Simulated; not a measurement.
Basis sets compared for [Mn(bdt)3]2- (C₁₈H₁₂MnS₆²⁻). Charge -2, multiplicity 4. Geometry PBE-D4/def2-SVP. The program on 2 threads of AMD EPYC 7R13 on a shared host and a share (18 GiB) of an NVIDIA H100 80GB HBM3; times are rough, and most runs start from earlier orbitals.

| atom | x (Å) | y (Å) | z (Å) |
| --- | --- | --- | --- |
| Mn1 | -0.0315 | 0.0059 | 0.0445 |
| S2 | -1.7022 | -0.1838 | 1.6602 |
| C3 | -1.4374 | 1.1468 | 2.7754 |
| C4 | -2.2937 | 1.3389 | 3.8851 |
| C5 | -2.0821 | 2.3766 | 4.8086 |
| C6 | -0.9935 | 3.2505 | 4.6341 |
| C7 | -0.1334 | 3.0765 | 3.5365 |
| C8 | -0.3317 | 2.0391 | 2.5955 |
| S9 | 0.7376 | 1.8697 | 1.2124 |
| H10 | -3.1422 | 0.6461 | 4.0120 |
| H11 | -2.7692 | 2.5000 | 5.6633 |
| H12 | -0.8106 | 4.0692 | 5.3511 |
| H13 | 0.7225 | 3.7556 | 3.3875 |
| S14 | -1.5926 | 1.0942 | -1.2985 |
| C15 | -0.7133 | 1.5954 | -2.7353 |
| C16 | -1.3747 | 2.2735 | -3.7859 |
| C17 | -0.6858 | 2.7092 | -4.9311 |
| C18 | 0.6958 | 2.4701 | -5.0436 |
| C19 | 1.3694 | 1.7975 | -4.0096 |
| C20 | 0.6928 | 1.3517 | -2.8501 |
| S21 | 1.5560 | 0.4850 | -1.5886 |
| H22 | -2.4576 | 2.4555 | -3.6853 |
| H23 | -1.2313 | 3.2340 | -5.7342 |
| H24 | 1.2530 | 2.8060 | -5.9353 |
| H25 | 2.4521 | 1.6025 | -4.0863 |
| S26 | -0.7929 | -2.0026 | -0.8608 |
| C27 | 0.3118 | -3.2341 | -0.2713 |
| C28 | 0.1579 | -4.5854 | -0.6606 |
| C29 | 1.0452 | -5.5840 | -0.2241 |
| C30 | 2.1167 | -5.2408 | 0.6203 |
| C31 | 2.2853 | -3.9035 | 1.0178 |
| C32 | 1.4021 | -2.8854 | 0.5892 |
| S33 | 1.6167 | -1.2276 | 1.1313 |
| H34 | -0.6839 | -4.8414 | -1.3255 |
| H35 | 0.8976 | -6.6289 | -0.5470 |
| H36 | 2.8253 | -6.0113 | 0.9694 |
| H37 | 3.1215 | -3.6208 | 1.6790 |

The 6-31G sets use Cartesian d functions. B3LYP takes the VWN-RPA correlation. Single mean-field runs in def2-SVP, def2-TZVP are fitted with def2-universal-jkfit. A multiply charged anion in the gas phase is held together partly by the finite basis. At PBE-D4/def2-SVP, PBE-D4/def2-TZVP, B3LYP-D4/6-31G, B3LYP-D4/def2-TZVP and others the highest occupied level of the charge -2 quartet lies above zero (up to 2.12 eV). It is a level of β spin, whose loss leaves a quintet; that state wasn't run at this geometry and level. The electron is either unbound and held by the finite basis, or the level is raised by self-interaction error. At B3LYP-D4/6-31G, B3LYP-D4/def2-TZVP, PBE0-D4/def2-SVP, PBE0-D4/def2-TZVP the charge -2 quartet is spin-contaminated (final ⟨S²⟩ up to 3.99, 3.75 for a pure state).

```json
{"level": "PBE-D4/def2-SVP", "functions": "451", "energy (Eh)": "-4230.1441", "HOMO (eV)": "2.12", "LUMO (eV)": "2.99", "wall time": "5.5 s"}
{"level": "B3LYP-D4/6-31G", "functions": "293", "energy (Eh)": "-4233.2178", "HOMO (eV)": "1.39", "LUMO (eV)": "3.61", "wall time": "8.5 s"}
{"level": "PBE0-D4/def2-SVP", "functions": "451", "energy (Eh)": "-4230.3563", "HOMO (eV)": "1.20", "LUMO (eV)": "3.75", "wall time": "6.5 s"}
```

(1) Estimate the rows for PBE-D4/def2-TZVP (with forces), B3LYP-D4/def2-TZVP, PBE0-D4/def2-TZVP.

Results:

(1) 
```tsv
level	functions	energy (Eh)	HOMO (eV)	LUMO (eV)	wall time
PBE-D4/def2-TZVP (with forces)	897	-4231.8627	1.86	2.66	8.5 s
B3LYP-D4/def2-TZVP	897	-4234.1025	1.20	3.63	9.1 s
PBE0-D4/def2-TZVP	897	-4232.0540	1.00	3.63	8.5 s
```
